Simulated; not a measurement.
The terbium ion Tb61+, configuration [He] 3d2 (not the ground configuration). All-electron calculation, Dirac Kohn-Sham, BLYP, spin-unpolarised, spherical densities, point nucleus; open shells fill j = l - 1/2 first. Program: a radial shooting solver on a logarithmic mesh with Libxc functionals.

Normalised radial functions P(r) = r R(r) (large component), r in bohr:

```
   r/bohr * 2p1/2 (the largest magnitude, 3.59, reaches the edge; | marks zero)
  0.00117 |*
 0.001298 |*
  0.00144 |*
 0.001598 |*
 0.001773 |*
 0.001967 |*
 0.002183 | *
 0.002422 | *
 0.002688 | *
 0.002982 | *
 0.003309 |  *
 0.003672 |  *
 0.004074 |  *
 0.004521 |   *
 0.005016 |    *
 0.005566 |    *
 0.006176 |     *
 0.006853 |      *
 0.007604 |       *
 0.008437 |        *
 0.009362 |          *
  0.01039 |           *
  0.01153 |             *
  0.01279 |               *
  0.01419 |                  *
  0.01575 |                    *
  0.01747 |                       *
  0.01939 |                          *
  0.02169 |                              *
  0.02406 |                                 *
   0.0267 |                                    *
  0.02963 |                                        *
  0.03287 |                                           *
  0.03648 |                                               *
  0.04047 |                                                  *
  0.04491 |                                                    *
  0.04983 |                                                     *
  0.05529 |                                                      *
  0.06135 |                                                      *
  0.06808 |                                                    *
  0.07554 |                                                 *
  0.08382 |                                              *
    0.093 |                                         *
   0.1032 |                                    *
   0.1145 |                              *
   0.1271 |                        *
    0.141 |                  *
   0.1564 |             *
   0.1736 |         *
   0.1926 |     *
   0.2137 |   *
   0.2371 | *
   0.2631 |*
    0.292 |*
    0.324 *
   0.3595 *
   0.3989 *
   0.4426 *
   0.4911 *
   0.5449 *
```

2p1/2 (empty): eigenvalue -14374.4 eV, 0 radial nodes, <r> = 0.0710 bohr, 90 % of the charge inside 0.116 bohr.

Time and hardware: the calculation behind this took 0.05 s of wall time on one thread of Arm Neoverse N1. The host was shared, so the time is rough.
